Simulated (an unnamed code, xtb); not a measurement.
PBE-D3(BJ) against CCSD(T) for [AlH(OH)]+, multiplicity 1. Each level is taken at its own relaxed geometries (xtb for GFN1-xTB, GFN2-xTB; the unnamed code for the rest; where no basis is named, def2-TZVP; correlated levels with the program's default frozen cores; DFT functionals carry a dispersion term only where D3 is named; B3LYP without a tag has the VWN-RPA local term).

The structure compared is the lowest at CCSD(T) among those that both levels reach and that pass the checks made (modes over 15 cm⁻¹, clear bonding, no singlet with degenerate open orbitals and, where defined, T1 under 0.022 for singlets or 0.03 for open shells and <S²> within 0.1 of the pure value). Its geometry at CCSD(T):

```xyz
4

Al     0.6485     0.0000     0.0651
H      2.1839     0.0000     0.2190
O     -0.9401     0.0000    -0.0943
H     -1.8923     0.0000    -0.1898
```
Charge +1, spin multiplicity 1.

| quantity | GFN1-xTB | GFN2-xTB | B3LYP/6-31G* | HF | PBE-D3(BJ) | MP2 | CCSD(T) |
|---|---|---|---|---|---|---|---|
| mean Al–H bond (Å) | 1.448 | 1.508 | 1.547 | 1.532 | ___ | 1.537 | 1.543 |
| mean O–Al bond (Å) | 1.593 | 1.601 | 1.608 | 1.578 | ___ | 1.599 | 1.597 |
| mean O–H bond (Å) | 0.962 | 0.965 | 0.961 | 0.938 | ___ | 0.958 | 0.957 |
| highest mode (cm⁻¹) | 3602 | 3472 | 3908 | 4224 | ___ | 3939 | 3956 |
| harmonic zero-point energy (kcal/mol) | 11.35 | 12.07 | 11.61 | 12.99 | ___ | 12.10 | 12.02 |

### Question
Estimate the withheld PBE-D3(BJ) values from the levels shown.

### Answer

- mean Al–H bond (Å), PBE-D3(BJ): 1.555
- mean O–Al bond (Å), PBE-D3(BJ): 1.605
- mean O–H bond (Å), PBE-D3(BJ): 0.964
- highest mode (cm⁻¹), PBE-D3(BJ): 3847
- harmonic zero-point energy (kcal/mol), PBE-D3(BJ): 11.24

PBE-D3(BJ) − CCSD(T): mean Al–H bond (Å) +0.012; mean O–Al bond (Å) +0.008; mean O–H bond (Å) +0.007; highest mode (cm⁻¹) -109; harmonic zero-point energy (kcal/mol) -0.78.

The ab initio and DFT runs are restricted. Only some starts were tried; other isomers or loose complexes may lie lower. Modes are matched by rank, not by symmetry. 

CCSD(T) is a level with limits of its own, so these are differences from it and not errors. Differences are taken before rounding.
Bonds are judged by distance (1.2 times the sum of covalent radii, 1.32 for bridging hydrogen, 1.5 where pieces are held stiffly; atoms across a flat four-ring of two O, N, S or halogen bridges, and doubly bridged s-block atoms, are not joined).
